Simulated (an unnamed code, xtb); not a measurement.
One start, two levels: Sn(Me)2Cl2 (intended: SMILES [CH3][Sn]([CH3])([Cl])[Cl]), reference geometry (rough xTB geometry).

```xyz
11

C      0.5926     1.4409    -1.2229
Sn    -0.5583     0.2061     0.2085
C      0.2295    -1.7409     0.9124
Cl    -2.6623    -0.1899    -0.7142
Cl    -0.9652     1.5250     2.0879
H      1.5759     1.6227    -0.8121
H      0.0729     2.3784    -1.3688
H      0.6632     0.9076    -2.1611
H     -0.6055    -2.3552     1.2275
H      0.9017    -1.5732     1.7457
H      0.7554    -2.2216     0.0971
```
Charge 0, spin multiplicity 1.

With GFN2-xTB in xtb 6.7.1 the first stationary point (minimum) lies 0.19 kJ/mol below the start; the intended bonds are there; point group Cs.

Q: What does PBE0/def2-TZVP with def2 ECPs, restricted as run in the unnamed code give from the same start?

A: The same connectivity: the first stationary point (minimum) lies 10.93 kJ/mol below the start; the intended bonds are there; point group C2v.
Bond lengths (Å): C1–Sn2 2.123, C1–H6 1.090, C1–H7 1.089, C1–H8 1.090, Sn2–C3 2.123, Sn2–Cl4 2.336, Sn2–Cl5 2.336, C3–H9 1.089, C3–H10 1.090, C3–H11 1.090; angles (°): Sn2–C1–H6 109.6, Sn2–C1–H7 108.3, Sn2–C1–H8 109.6, H6–C1–H7 109.7, H6–C1–H8 110.0, H7–C1–H8 109.7, C1–Sn2–C3 121.5, C1–Sn2–Cl4 107.1, C1–Sn2–Cl5 107.1, C3–Sn2–Cl4 107.1, C3–Sn2–Cl5 107.1, Cl4–Sn2–Cl5 105.8, Sn2–C3–H9 108.3, Sn2–C3–H10 109.6 (the first ones only).  Bonds are judged by distance (1.2 times the sum of covalent radii, 1.32 for bridging hydrogen, 1.5 where pieces are held stiffly; atoms across a flat four-ring of two O, N, S or halogen bridges, and doubly bridged s-block atoms, are not joined).
